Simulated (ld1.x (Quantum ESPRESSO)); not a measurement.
Debugging a pseudopotential input (Ra, ld1.x (Quantum ESPRESSO) 7.5)

Command:

```bash
ld1.x < Ra.in > Ra.out
```

Input:

```
&input
   title='Ra', zed=88., rel=1, dft='PZ', iswitch=3,
   config='[Kr] 6d0 7s2 7p0',
   nld=3, rlderiv=4.55, eminld=-2.0, emaxld=5.0, deld=0.02
 /
 &inputp
   pseudotype=2, tm=.true., lloc=0,
   nlcc=.false.,
   file_pseudopw='Ra.UPF', file_wfcaegen='ae.wfc', file_wfcncgen='nc.wfc', file_beta='beta', file_chi='chi'
 /
3
7P  2  1   0.00   0.00  4.20  4.20  0.0
6D  3  2   0.00   0.00  4.20  4.20  0.0
7S  1  0   2.00   0.00  4.20  4.20  0.0
 &test
   configts(1)='6d0 7s2 7p0'
 /
```

This is an input that runs to its end, with one change: core typed as [Kr] in place of [Rn].

Problem. How does the run end?

Solution. The program runs through. The occupied levels of the test differ from the all-electron ones by at most 0.00000 Ry (unchanged input: 0.00000 Ry). The valence charge becomes 52 in place of 2, so this is not the intended potential. All-electron levels move: 7s -66.599 Ry (was -0.252).

```

     eps = 3.9E-16  iter =  9

     Etot =  -46027.287127 Ry,  -23013.643564 Ha, -626233.143935 eV
     Etotps =  -136.706620 Ry,     -68.353310 Ha,   -1859.988314 eV

     Ekin =       5.172594 Ry,       2.586297 Ha,      70.376729 eV
     Encl =    -144.005957 Ry,     -72.002979 Ha,   -1959.300860 eV
     Ehrt =       4.126178 Ry,       2.063089 Ha,      56.139517 eV
     Ecxc =      -1.999435 Ry,      -0.999718 Ha,     -27.203701 eV

     ---------------------- End of pseudopotential test ----------------------
```

Run times: of two timed runs behind this, the shorter needed 0.49 s of wall time and the longer 2.7 s, on one thread (processor not recorded).
